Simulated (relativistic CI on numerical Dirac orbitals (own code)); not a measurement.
# What each ingredient does to the levels of Rg⁹⁺

Base calculation: Dirac-Coulomb-Breit CI, separate exchange-only KLI orbitals for each configuration, model QED (radiative potential, 1s self-energy scaled to tabulated hydrogen-like ionisation energies up to Z = 110 and extrapolated), unscaled Slater integrals.

Configurations in the expansion (outside the closed core [Xe] 4f14 5d10 5f14 6s2): 6p⁶6d², 6p⁶6d7s, 6p⁶7s², 6p⁶6d6f, 6p⁶6d7p, 6p⁶7s7p, 6p⁵6d³, 6p⁶6f², 6p⁶6f7s, 6p⁶6d6g, 6p⁶7p², 6p⁶6d7d, 6p⁶5g7s, 6p⁶6d8s, 6p⁶5g². Double excitations out of closed p, d and f shells are left out; levels of such configurations are missing from the list, as are those of other unlisted configurations, and high levels can miss mixing partners.

Variants: (1) valence Slater integrals scaled by 0.9; (2) Breit term removed; (3) only the first 3 configurations. Shifts of the energy above 6p⁶6d² ³F2, in cm⁻¹, for the lowest level and the first level of each name with at least 55 % of one term (blank where a level changes its place among those of its configuration and J or its character, or is not in the variant):

| Level | Base | Δ(1) | Δ(2) | Δ(3) |
| --- | --- | --- | --- | --- |
| 6p⁶6d² ³F2 | 0 | 0 | 0 | 0 |
| 6p⁶6d² ³P0 | 20900 | -1807 | +72 | +1187 |
| 6p⁶6d² ³F3 | 31459 | +209 | +622 | -109 |
| 6p⁶6d² ³P1 | 45301 | -1116 | +634 | +551 |
| 6p⁶6d² ¹S0 | 101781 | -3298 | +1267 | +2546 |
| 6p⁶6d7s ³D1 | 138487 | -465 | -118 | -343 |
| 6p⁶6d7s ³D2 | 143094 | -840 | -73 | -37 |
| 6p⁶6d7s ³D3 | 173405 | -385 | +531 | -371 |
| 6p⁶6d7s ¹D2 | 184620 | -1679 | +543 | +444 |
| 6p⁶6d7p ³F°2 | 242632 | +264 | -835 |  |
| 6p⁶7s² ¹S0 | 286970 | -227 | -274 | +4208 |
| 6p⁶6d7p ³P°0 | 349522 | -983 | +172 |  |
| 6p⁶7s7p ³P°0 | 377852 | +373 | -884 |  |
| 6p⁶6d7p ³F°4 | 378938 | -452 | +911 |  |
| 6p⁶6d7p ³D°3 | 379024 | -388 | +915 |  |
| 6p⁵6d³ ⁵D°0 | 383517 | +1781 | +639 |  |

At this charge energies of transitions that change n are usually good to better than 1 %, and those within a shell (Δn = 0) to a few per cent. Terms inside the open d or f shell come out 10 to 20 % too wide with unscaled integrals. Levels and lines within the n = 5 or 6 shells can be off by up to 10 % or somewhat more, and those that change n by about 2 %, since core polarisation is missing.

Ionisation energy from the two ground configurations alone: base 131.893 eV; valence Slater integrals scaled by 0.9 131.807 eV; Breit term removed 131.985 eV.

LS names give the leading component of a level, which can be under half, so a name can repeat, a term be missing and a line seem to break the LS rules.

Time and hardware: 4 timed runs behind this needed 0.58 to 3.6 s of wall time each, on one thread of Arm Neoverse N1. The hosts were shared with other jobs.
